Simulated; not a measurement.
The gradient vanishes at this geometry of Sb2Cl4.

```xyz
6

Sb     0.4183     0.5467    -1.3651
Sb     0.4183     0.5467     1.3651
Cl    -0.9811    -1.2826    -1.8048
Cl    -0.9811    -1.2826     1.8048
Cl     2.4914    -0.7397     0.0000
Cl    -1.3658     2.2112     0.0000
```
Charge 0, spin multiplicity 1.

Question: Is this stationary point a minimum or a saddle point for B3LYP (VWN5)-D3(BJ)/def2-TZVP with def2 ECPs, restricted? Give the evidence from the Hessian.

Answer: First-order saddle, 143i cm⁻¹. Vibrational wavenumbers (cm⁻¹): 143i, 50, 71, 89, 89, 90, 123, 210, 228, 246, 356, 370. The lowest imaginary mode moves mainly Cl6, Cl5, Sb1, Sb2. Stepping along it and relaxing lowers the energy by 97.5 kJ/mol: the atoms rearrange to a non-planar Cl2Sb–SbCl2 molecule with 5 bonds (4 Cl with 1 neighbour, 2 Sb with 3 neighbours), SMILES [Cl][Sb]([Cl])[Sb]([Cl])[Cl], and the point group is then C2h (minimum). The finite-difference Hessian keeps the D3 coordination weights fixed. Spin–orbit coupling is left out, which matters for heavy atoms.
